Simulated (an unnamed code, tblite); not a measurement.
Spin states of trans-[Co(NCS)2(acac)2]- (C12H14CoN2O4S2⁻), formally d⁶, each relaxed with PBE-D4/def2-SVP in the unnamed code. Electronic energies in the gas phase.

The xTB rows come from tblite. B3LYP takes the VWN-RPA correlation. HSE06 is defined as in plane-wave codes, on full-range PBE exchange. Correlated methods freeze 33 core orbitals; core or outer-core shells of Co are correlated, in sets that lack core-valence functions. The rows differ in basis, and correlated rows in double-zeta sets carry the largest basis error. Single mean-field runs in def2-TZVP are fitted with def2-universal-jkfit. The name describes the singlet; other states may take another shape.

Singlet geometry:

Cartesian coordinates in Å:
```
Co -0.001 0.001 -0.003
N -1.244 0.661 -1.249
C -2.071 1.087 -1.994
S -3.192 1.666 -3.024
N 1.242 -0.658 1.242
C 2.054 -1.087 2.002
S 3.158 -1.670 3.049
O 1.035 1.593 -0.195
C 1.962 1.734 -1.057
C 2.633 3.093 -1.024
C 2.383 0.768 -1.996
C 1.815 -0.520 -2.100
C 2.342 -1.494 -3.136
O 0.866 -0.985 -1.388
H 3.445 3.182 -1.768
H 1.873 3.879 -1.212
H 3.040 3.273 -0.008
H 3.200 1.031 -2.681
H 3.156 -1.062 -3.746
H 1.509 -1.806 -3.798
H 2.708 -2.407 -2.624
O -1.037 -1.590 0.188
C -1.960 -1.733 1.053
C -2.637 -3.089 1.014
C -2.379 -0.768 1.995
C -1.812 0.521 2.097
C -2.328 1.489 3.144
O -0.867 0.987 1.382
H -3.433 -3.186 1.775
H -3.069 -3.251 0.005
H -1.876 -3.880 1.171
H -3.192 -1.033 2.683
H -3.161 1.067 3.735
H -2.663 2.420 2.644
H -1.497 1.767 3.824
```

Triplet geometry (Ci within 0.1 Å):

```tsv
atom	x (Å)	y (Å)	z (Å)
Co1	0.001	0.005	-0.001
N2	-1.640	-0.937	0.265
C3	-2.642	-1.567	0.426
S4	-4.010	-2.417	0.645
N5	1.642	0.946	-0.273
C6	2.652	1.560	-0.442
S7	4.030	2.391	-0.671
O8	0.202	0.251	2.077
C9	-0.282	1.254	2.670
C10	-0.067	1.296	4.178
C11	-0.999	2.323	2.062
C12	-1.284	2.437	0.687
C13	-2.055	3.646	0.188
O14	-0.966	1.624	-0.248
H15	-0.497	2.196	4.657
H16	-0.516	0.388	4.631
H17	1.022	1.251	4.387
H18	-1.359	3.130	2.714
H19	-2.331	4.339	1.004
H20	-2.974	3.304	-0.332
H21	-1.442	4.185	-0.563
O22	-0.197	-0.246	-2.080
C23	0.282	-1.253	-2.671
C24	0.062	-1.303	-4.177
C25	0.994	-2.323	-2.058
C26	1.281	-2.431	-0.683
C27	2.055	-3.637	-0.180
O28	0.968	-1.613	0.249
H29	0.497	-2.202	-4.655
H30	-1.028	-1.269	-4.383
H31	0.502	-0.394	-4.636
H32	1.351	-3.135	-2.706
H33	2.310	-4.344	-0.991
H34	1.453	-4.160	0.591
H35	2.985	-3.293	0.316
```

Quintet geometry:

```tsv
atom	x (Å)	y (Å)	z (Å)
Co1	0.001	0.001	-0.005
N2	-0.830	0.183	-1.780
C3	-1.346	0.257	-2.856
S4	-2.046	0.361	-4.316
N5	0.830	-0.186	1.769
C6	1.336	-0.273	2.850
S7	2.022	-0.393	4.315
O8	-0.358	2.000	0.382
C9	0.420	2.958	0.093
C10	-0.094	4.341	0.470
C11	1.690	2.857	-0.532
C12	2.311	1.649	-0.944
C13	3.684	1.728	-1.599
O14	1.841	0.478	-0.822
H15	0.618	5.154	0.228
H16	-1.053	4.526	-0.056
H17	-0.319	4.360	1.556
H18	2.239	3.792	-0.711
H19	4.060	2.763	-1.704
H20	3.634	1.251	-2.599
H21	4.405	1.135	-0.999
O22	0.357	-2.000	-0.393
C23	-0.421	-2.957	-0.098
C24	0.087	-4.341	-0.479
C25	-1.686	-2.853	0.535
C26	-2.307	-1.644	0.944
C27	-3.672	-1.721	1.614
O28	-1.839	-0.473	0.813
H29	-0.616	-5.153	-0.214
H30	0.282	-4.365	-1.571
H31	1.061	-4.519	0.021
H32	-2.234	-3.788	0.721
H33	-4.060	-2.754	1.699
H34	-4.392	-1.103	1.040
H35	-3.603	-1.271	2.626
```

Run but left out: HF/STO-3G (singlet: restricted singlet, unstable in another Hartree–Fock run and untested here); HF/def2-SVP, MP2/def2-SVP (singlet: restricted singlet, unstable towards broken spin symmetry).

Only these spin states were relaxed.

Problem. Estimate which spin state lies lowest at each of these levels, and by how much: GFN1-xTB; GFN2-xTB; PBE-D4/def2-TZVP; r2SCAN-D4/def2-TZVP; B3LYP-D4/def2-TZVP; PBE0-D4/def2-TZVP; HSE06-D4/def2-TZVP; ωB97X-V/def2-TZVP; RPA@PBE/def2-SVP.

Solution. 
```
              level  triplet − singlet (kcal/mol)  quintet − singlet (kcal/mol)  lowest of these                                  remarks
           GFN1-xTB                          21.7                          58.8          singlet                                        –
           GFN2-xTB                          34.3                          72.4          singlet                                        –
   PBE-D4/def2-TZVP                          17.4                          23.3          singlet  restricted SCF unstable in HF (singlet)
r2SCAN-D4/def2-TZVP                          18.0                          17.6          singlet  restricted SCF unstable in HF (singlet)
 B3LYP-D4/def2-TZVP                          16.6                          16.0          singlet  restricted SCF unstable in HF (singlet)
  PBE0-D4/def2-TZVP                          15.3                          12.1          singlet  restricted SCF unstable in HF (singlet)
 HSE06-D4/def2-TZVP                          14.8                          11.2          singlet  restricted SCF unstable in HF (singlet)
  ωB97X-V/def2-TZVP                          20.2                          22.2          singlet  restricted SCF unstable in HF (singlet)
   RPA@PBE/def2-SVP                          16.1                          10.0          singlet  restricted SCF unstable in HF (singlet)
```

Change of the quintet − singlet gap on mixing in exact exchange, in kcal/mol: PBE to PBE0 (25 % exact exchange) -11.2. The xTB methods have no term that favours high spin, so they put low spin too low.

```
  state  donor atoms  mean metal–ligand distance (Å)  range (Å)  Mulliken spin on the metal (PBE0)
singlet            6                           1.899  1.88–1.91                                  0
triplet            6                           1.972  1.90–2.10                               1.84
quintet            6                           2.035  1.97–2.07                               3.16
```

⟨S²⟩ at PBE0-D4/def2-TZVP: singlet 0.00 (pure 0.00), triplet 2.08 (pure 2.00), quintet 6.02 (pure 6.00).

Timing (inputs of 35 atoms): wall time on AMD EPYC 7R13, plus one NVIDIA H100 GPU. For example: PBE-D4/def2-TZVP single point in the unnamed code (3 runs), 4.4 to 21 s each on one NVIDIA H100 GPU, with 2 threads; B3LYP-D4/def2-TZVP single point in the unnamed code (3 runs), 6.5 to 20 s each on one NVIDIA H100 GPU, with 2 threads; PBE0-D4/def2-TZVP single point in the unnamed code (3 runs), 9.5 to 32 s each on one NVIDIA H100 GPU, with 2 threads; wB97X-V/def2-TZVP single point in the unnamed code (3 runs), 11 to 48 s each on one NVIDIA H100 GPU, with 2 threads; PBE-D4/def2-SVP relaxation in the unnamed code (3 runs), 19 to 75 s each on one NVIDIA H100 GPU, with 2 threads. Each time covers all that its run computed. The hosts and some GPUs were shared with other jobs. The unnamed code was a development build.
